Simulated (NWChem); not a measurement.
Species: C$_{5}$H$_{4}$O; SMILES C#CC1=COC1

```xyz
10

C     -0.0064    -2.7342     0.0000
C      0.0397    -1.5190     0.0000
C      0.0566    -0.1163     0.0000
C      0.9593     0.8924     0.0000
O      0.1008     1.9473     0.0000
C     -0.9848     0.9813     0.0000
H     -0.0390    -3.8078     0.0000
H      2.0422     1.0346     0.0000
H     -1.5980     1.0847    -0.9076
H     -1.5980     1.0847     0.9076
```
Atoms are numbered in this order, from 1.

All runs: NWChem. Medium grid unless said otherwise, to which SCAN and Minnesota functionals are sensitive. The geometry was optimised at PBE0/def2-SVP. B3LYP is NWChem's, with the RPA form of VWN correlation. Total energies of different functionals are on different scales.

```tsv
level	energy (Ha)	highest occupied level (eV)	orbital gap (eV)	dipole (D)
PBE/def2-TZVP	-267.7996	-5.30	3.72	0.37
B3LYP/def2-TZVP	-268.1260	___	___	0.41
r2SCAN/def2-TZVP	-267.9694	-5.47	4.05	0.37
Hartree-Fock/def2-TZVP	-266.4867	-8.73	11.65	0.62
BLYP/def2-TZVP	-268.0419	-5.15	3.69	0.37
M06-2X/def2-TZVP	-268.0116	-7.55	7.70	0.48
```

Complete the blanks.


- B3LYP/def2-TZVP, highest occupied level (eV): -6.18
- B3LYP/def2-TZVP, orbital gap (eV): 5.25
